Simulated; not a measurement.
**Question.** Predict a relaxed structure of trans-Ge(NCMe)2Cl4 (C4H6Cl4GeN2), charge 0, singlet, at PBE-D4/def2-SVP.

**Answer.** 
Cartesian coordinates in Å:
```
Ge -0.007 -0.005 -0.006
N -0.359 1.836 -1.013
C -0.536 2.858 -1.538
C -0.757 4.131 -2.194
H -1.770 4.510 -1.952
H -0.670 4.012 -3.292
H -0.005 4.869 -1.850
N 0.347 -1.844 1.002
C 0.534 -2.859 1.537
C 0.767 -4.125 2.203
H 1.824 -4.431 2.074
H 0.111 -4.906 1.770
H 0.548 -4.029 3.285
Cl -1.745 -0.938 -1.091
Cl 1.733 0.932 1.076
Cl -1.389 0.639 1.652
Cl 1.374 -0.653 -1.662
```
 This is one stationary point.

The PBE-D4/def2-SVP relaxation behind this (17 atoms in its input) took 17 s (wall time) on 4 threads of Arm Neoverse V1. The host was shared, and the program was a development build.
